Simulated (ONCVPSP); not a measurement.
# How hard is this protactinium ONCV potential?

protactinium (Pa), optimised norm-conserving Vanderbilt (ONCV), made with ONCVPSP 4.0.1 (PBE, scalar-relativistic). Core [Xe] 4f14 5d10, reference 5f2 6s2 6p6 6d1 7s2. Waves: 6s+7s: rc 2.55 bohr, ncon 3, nbas 6, qcut 4.2 1/bohr, 2 projectors; 6p: rc 3.15 bohr, ncon 4, nbas 9, qcut 4.5 1/bohr, 1 projector; 6d: rc 4.00 bohr, ncon 4, nbas 8, qcut 4.6 1/bohr, 2 projectors, debl 1.1 Ha; 5f: rc 1.45 bohr, ncon 4, nbas 8, qcut 6.8 1/bohr, 2 projectors, debl 2 Ha. Local part: polynomial inside 0.90 bohr (lpopt 5, dvloc0 0 Ha). Core correction: none.

For each optimised wave give the share of its norm inside rc, the residual kinetic energy above qcut (Ha) and the cutoffs (Ha) for errors of 10, 1, 0.1 and 0.01 mHa per electron.

```tsv
wave	norm inside rc	residual KE	10 mHa	1 mHa	0.1 mHa	0.01 mHa
6s	0.971	1.4e-05	2.6	6.0	7.5	11.9
7s	0.099	3.0e-05	2.1	6.2	7.9	13.5
6p	0.963	2.7e-08	3.5	4.7	5.7	6.5
6d	0.737	7.8e-10	3.3	4.7	6.0	7.1
d projector 2	0.381	8.1e-08	4.1	5.3	6.3	7.0
5f	0.520	6.5e-02	68.5	123.6	143.9	212.1
f projector 2	0.078	4.1e-02	27.9	52.6	146.1	175.2
```

The occupied waves need 124 Ha and 144 Ha for 1 and 0.1 mHa. Note: ghosts flagged at negative energy: s at -436.6 eV, p at -277.0 eV, d at -78.4 eV; GHOST(+) flagged for s at 33.1 eV. A true bound ghost makes a file unfit for plane-wave use. 2 of 4 tests not solved or not reliable.

Cost: the ONCVPSP run behind this took 9 s of wall time on one thread (processor not recorded).
